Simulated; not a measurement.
Values are calculated unless marked as measured or tabulated.
All-electron atom: Li I in [He] 2s1 (the NIST ground configuration). Level of theory: scalar-relativistic Kohn-Sham, PBE, spin-polarised, spherical densities, finite nucleus; open shells are filled with parallel spins first; Fermi nuclear charge, rms radius 2.444 fm (a radial shooting solver on a logarithmic mesh with Libxc functionals).

Radial electron density D(r) = 4 pi r^2 rho(r):

| r (bohr) | D(r) (e/bohr) | spin D(r) |
|---|---|---|
| 0.04514 | 0.2735 | 0.00432 |
| 0.05602 | 0.3946 | 0.00623 |
| 0.07009 | 0.5677 | 0.00894 |
| 0.08698 | 0.7904 | 0.0124 |
| 0.1088 | 1.086 | 0.0169 |
| 0.1351 | 1.433 | 0.0221 |
| 0.169 | 1.838 | 0.0279 |
| 0.2114 | 2.249 | 0.0331 |
| 0.2624 | 2.586 | 0.0363 |
| 0.3282 | 2.789 | 0.0359 |
| 0.4074 | 2.769 | 0.0306 |
| 0.5096 | 2.484 | 0.0202 |
| 0.6325 | 1.991 | 0.00804 |
| 0.7913 | 1.368 | -0.0000485 |
| 0.9821 | 0.8139 | 0.00527 |
| 1.229 | 0.4122 | 0.0330 |
| 1.525 | 0.2266 | 0.0843 |
| 1.908 | 0.1985 | 0.161 |
| 2.368 | 0.2478 | 0.241 |
| 2.962 | 0.2861 | 0.285 |
| 3.676 | 0.2604 | 0.260 |
| 4.6 | 0.1756 | 0.176 |
| 5.709 | 0.08899 | 0.0890 |
| 7.142 | 0.03159 | 0.0316 |
| 8.864 | 0.007867 | 0.00787 |
| 11.09 | 0.001100 | 0.00110 |

D(r) has 2 maxima, at r = 0.358, 3.06 bohr, and minima at 1.78 bohr, inside which lie 2.05 electrons.

The run behind this took 0.09 s of wall time on one thread (processor not recorded).
